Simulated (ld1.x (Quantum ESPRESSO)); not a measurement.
# Building the TM potential for terbium (Tb) (PW91, scalar-relativistic).

Tb (Z = 65), norm-conserving Troullier–Martins (Kleinman–Bylander form), made with ld1.x (Quantum ESPRESSO) 7.5 (PW91, scalar-relativistic). Core [Xe], reference 4f9 5d1 6s1 6p0. Waves: 6s (bound): rc 3.05 bohr; 6p (bound, empty): rc 4.00 bohr; 5d (bound): rc 3.25 bohr; 4f (bound): rc 1.30 bohr. Local part: the f channel. Core correction: a·sin(br)/r model core inside 0.80 bohr.

(1) Estimate the cutoffs (Ry, on a coarse ladder) from which the occupation-weighted sum of valence levels, in a spherical-Bessel basis at the reference potential, stays within 10 and 1 mRy of its value at 400 Ry.

(2) Does the potential have ghost states?

(3) Which valence shell sets the plane-wave cutoff?

## Answers

(1) 230 Ry and over 300 Ry.

(2) Ghost states, extra bound levels that the all-electron valence spectrum of the same l lacks: s at -798.5 eV, p at -554.2 eV, s at -230.5 eV, d at -67.2 eV, p at -49.4 eV. A true bound ghost makes a file unfit for plane-wave use. The logarithmic derivative shows an extra or strongly shifted pseudo pole above the reference energy (s near 1.33 Ry).

(3) 4f: its level needs 230 Ry to come within 1 mRy, against 15 Ry for 5d.

Its largest configuration-test error is -6780 meV (4f7 5d0 6s0 6p0), which is poor. 2 of 7 tests not solved or not reliable. Not counted: 4f8 5d1 6s1 6p0 (solver errors, printed error -9.8 eV); 4f9 5d1 6s0 6p0 (solver errors, printed error -7.1 eV).

Time and hardware: the calculation behind this took 3.2 s (wall time) on one thread (processor not recorded).
